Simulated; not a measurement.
Rf10+, configuration [Rn] 5f8. All-electron calculation, scalar-relativistic Kohn-Sham, SCAN, spin-polarised, spherical densities, finite nucleus; open shells are filled with parallel spins first (spin-orbit coupling, left out, can overturn this in heavy ions); meta-GGA in the generalised Kohn-Sham scheme; Fermi nuclear charge, rms radius 5.95 fm (estimated from 0.836 A^(1/3) + 0.57 fm). Program: a radial shooting solver on a logarithmic mesh with Libxc functionals.

Normalised radial functions P(r) = r R(r), r in bohr:

```
   r/bohr * 5d down, o 6s down, + 6p down (the largest magnitude, 1.44, reaches the edge; | marks zero, & curves that meet)
 0.002064                             &  o
 0.003205                             *+ o
 0.004936                             *+ o
 0.007665                             * &
   0.0119                             o* +
  0.01833                          o  | * +
  0.02846                        o    |   &
  0.04384                           o | +     *
  0.06808                         +   |    o     *
   0.1057                        +    |    o *
   0.1628                     * o     |  +
   0.2528              *         o    |      +
   0.3894                     +       |      *    o
   0.6046                      +      o                          *
   0.9388       o                     |               &
    1.446               o             |  *              +
    2.245                           o *   +
    3.486                             &
```

5d down: eigenvalue -345.13 eV, 2 radial nodes at r = 0.132, 0.350 bohr, <r> = 0.672 bohr, 90 % of the charge inside 0.968 bohr. 6s down: eigenvalue -234.35 eV, 5 radial nodes at r = 0.0121, 0.0514, 0.133, 0.289, 0.607 bohr, <r> = 1.06 bohr, 90 % of the charge inside 1.48 bohr. 6p down: eigenvalue -179.48 eV, 4 radial nodes at r = 0.0503, 0.142, 0.321, 0.694 bohr, <r> = 1.24 bohr, 90 % of the charge inside 1.73 bohr.

Cost: the calculation behind this took 0.43 s of wall time on one thread (processor not recorded).
